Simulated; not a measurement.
Excited configurations of Md II: one electron is placed in a higher orbital outside [Rn] 5f13. The ground configuration is [Rn] 5f13 7s1. Method: scalar-relativistic Kohn-Sham, LDA (Slater exchange, Perdew-Wang correlation), spin-polarised, spherical densities, finite nucleus; open shells are filled with parallel spins first (spin-orbit coupling, left out, can overturn this in heavy ions); Fermi nuclear charge, rms radius 5.89 fm (estimated from 0.836 A^(1/3) + 0.57 fm); computed with a radial shooting solver on a logarithmic mesh with Libxc functionals. Excitation = E - E(ground); binding = E(ion) - E, where the ion is the core of charge +2; n* = 2/sqrt(2 binding) in atomic units, and the quantum defect is n - n*.

outer orbital  excitation (eV)  binding (eV)  quantum defect  eigenvalue (eV)
6d                       3.626         9.592           3.618           -6.178
6f                       9.662         3.555           2.087           -2.579
7p                       4.795         8.422           4.458           -6.469
7d                       8.537         4.680           3.590           -3.576
7f                      10.848         2.369           2.207           -1.829

The Delta-SCF ionisation energy is 13.217 eV (NIST Atomic Spectra Database: 12.4 eV, semi-empirical). Self-interaction in the functional shifts the binding energies and quantum defects, so they are the method's values and not measured ones. Open shells are spherical and high-spin; term and fine-structure splittings are not resolved. Spin-orbit splitting is averaged out at the scalar-relativistic level.

Timing: 7 timed runs behind this took 0.35 to 0.38 s of wall time each (median 0.37 s), on one thread (processor not recorded).
